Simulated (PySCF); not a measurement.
Bonds: W1-C2, W1-C17, W1-C19, W1-C21, W1-C23, W1-C25, C2-N3, N3-C4, C4-C5, C4-C6, C4-C7, C17-O18, C19-O20, C21-O22, C23-O24, C25-O26. C5 carries H8, H9, H10; C6 carries H11, H12, H13; C7 carries H14, H15, H16.

Geometry: PBE0-D3(BJ)/def2-SVP; GIAO shifts from PySCF, gas phase, scalar relativity only through the core potential, averaged over equivalent atoms.

At PBE0/pcSseg-1 (def2-TZVP on W) (357 basis functions):
```json
{"atoms": "C17", "δ (ppm)": "214.9"}
{"atoms": "C19/C21/C23/C25", "δ (ppm)": "213.7"}
{"atoms": "C2", "δ (ppm)": "166.9"}
{"atoms": "C4", "δ (ppm)": "53.2"}
{"atoms": "C5/C6/C7", "δ (ppm)": "32.2"}
{"atoms": "N3", "δ (ppm)": "214.2"}
{"atoms": "H8/H9/H10/H11/H12/H13/H14/H15/H16", "δ (ppm)": "1.47"}
{"atoms": "O18", "δ (ppm)": "413.0"}
{"atoms": "O20/O22/O24/O26", "δ (ppm)": "410.1"}
```

Referencing at the same level of theory: ¹³C (σref 184.41), ¹H (σref 31.27) against TMS; NH3 for ¹⁵N (σref 265.67); ¹⁷O (σref 334.56) vs H2O.

What do these become at KT2/pcSseg-1 (def2-TZVP on W)?

Results:


```json
{"atoms": "C17", "δ at KT2/pcSseg-1 (def2-TZVP on W)": "192.2", "change": "-22.7"}
{"atoms": "C19/C21/C23/C25", "δ at KT2/pcSseg-1 (def2-TZVP on W)": "190.6", "change": "-23.1"}
{"atoms": "C2", "δ at KT2/pcSseg-1 (def2-TZVP on W)": "147.3", "change": "-19.6"}
{"atoms": "C4", "δ at KT2/pcSseg-1 (def2-TZVP on W)": "56.1", "change": "+2.9"}
{"atoms": "C5/C6/C7", "δ at KT2/pcSseg-1 (def2-TZVP on W)": "32.7", "change": "+0.5"}
{"atoms": "N3", "δ at KT2/pcSseg-1 (def2-TZVP on W)": "203.7", "change": "-10.5"}
{"atoms": "H8/H9/H10/H11/H12/H13/H14/H15/H16", "δ at KT2/pcSseg-1 (def2-TZVP on W)": "1.51", "change": "+0.04"}
{"atoms": "O18", "δ at KT2/pcSseg-1 (def2-TZVP on W)": "392.5", "change": "-20.5"}
{"atoms": "O20/O22/O24/O26", "δ at KT2/pcSseg-1 (def2-TZVP on W)": "388.0", "change": "-22.1"}
```

Chemical shifts δ = σref − σ; ¹³C (σref 183.22) and ¹H (σref 31.18) vs TMS; ¹⁵N (σref 264.30) against NH3; H2O for ¹⁷O (σref 330.66), all at this level.

The largest change is at C19/C21/C23/C25 (carbon bonded to O, W). Cost: 357 basis functions. The order of the carbon signals is the same at both levels.

W is described by an effective core potential, so it has no shielding of its own here; spin–orbit effects on the atoms bonded to it, which can be large, are absent, and the values of these neighbours are rough. Unscaled 17O shifts of doubly bonded oxygen tend to come out too high, by tens of ppm or more. Experimental scales use liquid or dissolved standards, which lie at an offset from isolated NH3 (liquid NH3: subtract about 20 ppm) and H2O (liquid H2O: subtract about 36 ppm). Unscaled 15N shifts of sp2 nitrogen come out 20 to 40 ppm too high even then.

Wall-clock times with 26 atoms in the input: KT2/pcSseg-1 W:def2-TZVP NMR shielding, 88 s; PBE0/pcSseg-1 W:def2-TZVP NMR shielding, 1.9 min. They ran on 2 threads of Intel Xeon 6975P-C. The times give a sense of scale, and aren't a controlled comparison. The hosts were shared with other jobs.
